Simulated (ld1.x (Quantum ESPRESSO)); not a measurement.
iodine TM: all-electron and pseudo phase curves

```json
{"Element": "iodine (I)", "Generator": "ld1.x (Quantum ESPRESSO) 7.5", "Type": "norm-conserving Troullier–Martins (Kleinman–Bylander form)", "Functional": "PBE", "Relativity": "scalar-relativistic", "Frozen core": "[Kr] 4d10", "Valence charge": "7", "Reference configuration": "5s2 5p4.5 (charge +0.5)", "Partial waves": "5s (bound): rc 1.40 bohr; 5d channel at 0.25 Ry: rc 1.65 bohr; 5p (bound): rc 2.15 bohr", "Local potential": "the p channel", "Core correction": "Bessel-smoothed model core, default radius (core density twice the valence density)"}
```

The phase is arctan(r·u′/u) with u = r·R(r), unwrapped; energies in Ry, scanned from -4 to 5 Ry. A pole is an energy at which the radial function vanishes at the test radius. The pseudo phase is shifted by a multiple of π to meet the all-electron one at the reference energy, and phase errors are pseudo minus all-electron; the curves can meet again beyond the range given. Levels narrower than the energy grid can be missing from the lists of poles.

| channel | radius (bohr) | reference energy (Ry) | poles, all-electron | poles, pseudo | unbroken range about the reference energy with phases within 0.05 rad | phase error 1 Ry above the reference energy (rad) |
| --- | --- | --- | --- | --- | --- | --- |
| s | 2.34 | -1.59 | -0.10 | -0.18 | below 1.3 | -0.006 |
| p | 2.34 | -0.82 | 1.45 | 1.37 | below 3.6 | -0.003 |
| d | 2.34 | 0.25 | -3.98, 4.13 | 3.93 | above -3.8 | -0.009 |

Note: ghost state, extra bound levels that the all-electron valence spectrum of the same l lacks: d at -57.6 eV. A true bound ghost makes a file unfit for plane-wave use.

Phases in the s channel:

```csv
E (Ry),all-electron,pseudo
-4.00,1.243,1.240
-3.52,1.180,1.176
-3.04,1.067,1.061
-2.56,0.809,0.800
-2.08,0.021,0.013
-1.60,-0.986,-0.986
-1.12,-1.340,-1.342
-0.64,-1.483,-1.489
-0.16,-1.563,-1.574
0.32,-1.619,-1.636
0.80,-1.663,-1.692
1.28,-1.704,-1.753
1.76,-1.747,-1.839
2.24,-1.797,-1.995
2.72,-1.862,-2.442
3.20,-1.957,-3.725
3.68,-2.117,-4.336
4.16,-2.442,-4.523
4.64,-3.122,-4.612
```

Time and hardware: the run behind this took 1.9 s on one thread (processor not recorded).
